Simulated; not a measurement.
Input (B2PLYP/def2-TZVPD):

Input:
```yaml
crystal:
  periodic: [false, false, false]
  atoms:
    - {symbol: C, position_ang: [0.05376432, -0.05495473, 0.69375621]}
    - {symbol: F, position_ang: [0.56897243, 0.96305033, -0.20189947]}
    - {symbol: F, position_ang: [-0.60481531, -0.92641384, -0.26060467]}
basis:
  gaussian:
    orbitals: def2-TZVPD
hamiltonian:
  xc: {name: B2PLYP}
total_charge: -1
magnetization: {spin_polarized: true, initial_magnetization: 1}
correlation: {electrons: outside_noble_gas}
```

End of the output:

```
integrals: 0.08 GiB planned
757 factors; integrals over basis functions are off by at most 8.9e-4 eV
mean field: 0.44 GiB planned
mean field evaluation 1: about -6459.6458 eV, gradient 2.3e1 eV
mean field evaluation 2: about -6459.7122 eV, gradient 2.3e1 eV
mean field evaluation 4: about -6461.7757 eV, gradient 3.0e0 eV
mean field evaluation 8: about -6461.8569 eV, gradient 1.2e-1 eV
mean field evaluation 16: about -6461.8572 eV, gradient 3.9e-4 eV
mean field -6461.85716127 eV, -237.4688706726 hartree, gradient 3.9e-6 eV, S^2 0.761191; 0 other end points of the search recorded, 0 dependent functions left out
3 core orbitals not correlated
reference -6461.85729201 eV, -237.4688754771 hartree; 10, 9 occupied and 104, 105 virtual orbitals, 757 factors
second order -21.29852030 eV of doubles, -0.00000000 eV of singles
Total energy: -6467.60789249 eV, -237.6802061468 hartree
```
